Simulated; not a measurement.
C2H9NSi2 can be A, `C=N[SiH](C)[SiH3]`, or B, `NC1C[SiH2][SiH2]1`.

Computed with an electronic-structure code on PBE0-D4/def2-TZVP structures; ΔE is electronic, products minus reactants. CCSD(T)/CBS is the MP2 limit (def2-TZVPP, def2-QZVPP) plus CCSD(T) − MP2 in def2-TZVPP, frozen cores. DFT in def2-TZVPP. B3LYP here is the variant with VWN-RPA as its local correlation; programs differ in this. One conformer a species, not always the lowest.

A:

Z-matrix (Å, degrees):
```
Si
N 1 1.748
Si 1 2.343 2 105.9
C 1 1.876 2 114.5 3 -123.0
H 1 1.489 2 106.0 3 116.2
C 2 1.257 1 125.3 3 115.7
H 3 1.490 1 110.2 2 177.9
H 3 1.487 1 111.5 2 57.3
H 3 1.490 1 109.9 2 -63.3
H 4 1.093 1 111.8 2 62.6
H 4 1.093 1 111.2 2 -58.7
H 4 1.093 1 109.8 2 -177.9
H 6 1.102 2 124.5 1 1.4
H 6 1.097 2 120.3 1 -178.7
```

B:

```xyz
14

N     1.777   -0.540    1.024
C     0.672    0.194    0.450
C     0.357    0.031   -1.068
Si   -1.461    0.604   -1.049
Si   -1.090   -0.136    1.124
H     1.629   -1.538    0.943
H     2.648   -0.326    0.551
H     0.848    1.263    0.635
H     1.064    0.540   -1.729
H     0.364   -1.034   -1.327
H    -1.600    2.079   -1.192
H    -2.385   -0.066   -2.001
H    -1.509    0.536    2.382
H    -1.314   -1.605    1.259
```

(1) Which is lower in electronic energy at CCSD(T)/CBS, and by how much? (Estimate.)

(2) Give E(B) − E(A) in kJ/mol with B3LYP, MP2/def2-TZVPP, B2PLYP, B3LYP-D4, CCSD/def2-TZVPP, r2SCAN-D4, CCSD(T)/def2-TZVPP. (Estimate.)

Largest T1 diagnostic: 0.013.

Results:

(1) Computed: A, by 61.8 kJ/mol.

(2) The calculation gave: B3LYP 82.4, MP2/def2-TZVPP 57.2, B2PLYP 75.8, B3LYP-D4 78.2, CCSD/def2-TZVPP 68.1, r2SCAN-D4 61.0, CCSD(T)/def2-TZVPP 65.8. None reverses the order clearly.

In def2-TZVPP, CCSD(T) changes the Hartree–Fock value by −36.9 kJ/mol (the triples alone add −2.3 kJ/mol) and MP2 changes it by −45.6 kJ/mol. The D4 term adds −4.2 kJ/mol with B3LYP and −1.7 kJ/mol with PBE0; it sums over pairs of atoms, weighted by their polarisabilities, and B3LYP, whose exchange is more repulsive, gets the larger term.

Wall-clock times of runs on species here (14 atoms): PBE0-D4/def2-TZVPP single point (2 runs), 4.6 to 7 s each; r2SCAN-D4/def2-TZVPP single point (2 runs), 7.5 to 10 s each; B3LYP-D4/def2-TZVPP single point (2 runs), 7.5 to 12 s each; MP2/def2-QZVPP single point (2 runs), 39 to 60 s each; PBE0-D4/def2-TZVP relaxation (2 runs), 35 to 65 s each; CCSD(T)/def2-TZVPP single point (2 runs), 14 to 22 min each. They ran on 4 threads of Arm Neoverse N1 or Arm Neoverse V1. The hosts were shared with other jobs. The program was a development build.
